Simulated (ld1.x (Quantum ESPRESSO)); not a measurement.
Pseudopotential generation for terbium (Tb): PAW, PBE, scalar-relativistic.

Tb (Z = 65), PAW, made with ld1.x (Quantum ESPRESSO) 7.5 (PBE, scalar-relativistic). Core [Xe] 4f8, reference 5d1 6s0 6p0 (charge +2). Waves: 6s (bound, empty): rcut 2.15, rcutus 2.65 bohr; 6s channel at 0.3 Ry: rcut 2.15, rcutus 2.65 bohr; 6p (bound, empty): rcut 2.75, rcutus 3.55 bohr; 6p channel at 0.65 Ry: rcut 2.75, rcutus 3.55 bohr; 5d (bound): rcut 2.90, rcutus 3.65 bohr; 5d channel at 4 Ry: rcut 2.90, rcutus 3.65 bohr. Local part: all-electron potential smoothed inside 3.40 bohr (lloc = -1). Core correction: a·sin(br)/r model core inside 1.30 bohr. Augmentation charge: BESSEL, radius 1.55 bohr.

**Question.** Does the generator finish with these settings?

**Answer.** No. ld1.x (Quantum ESPRESSO) 7.5 stopped with "compute_chi: n is too large": near the origin the numerical χ = (ε − T − V_loc)φ did not join its small-r series within 0.05 bohr.

Cost: the run behind this lasted 0.2 s of wall time on one thread (processor not recorded).
